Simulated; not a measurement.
The numbers below are computed, except where a source is named.
Fl, configuration [Rn] 5f14 6d10 7s2 7p2 (a chosen configuration; the ground configuration is not known). Level of theory: scalar-relativistic Kohn-Sham, LDA (Slater exchange, Perdew-Wang correlation), spin-polarised, spherical densities, point nucleus; open shells are filled with parallel spins first (spin-orbit coupling, left out, can overturn this in heavy ions) (a radial shooting solver on a logarithmic mesh with Libxc functionals).

X-ray form factor f0, the Fourier transform of the density (f0(0) = 114):

sin(theta)/lambda (1/angstrom)  f0 (electrons)
0.05                                   112.384
0.1                                    108.344
0.15                                   103.200
0.2                                     97.740
0.25                                    92.342
0.3                                     87.205
0.4                                     78.020
0.5                                     70.283
0.6                                     63.748
0.8                                     53.356
1                                       45.590
1.25                                    38.508
1.5                                     33.324
2                                       25.571

Time and hardware: the run behind this took 0.77 s of wall time on one thread (processor not recorded).
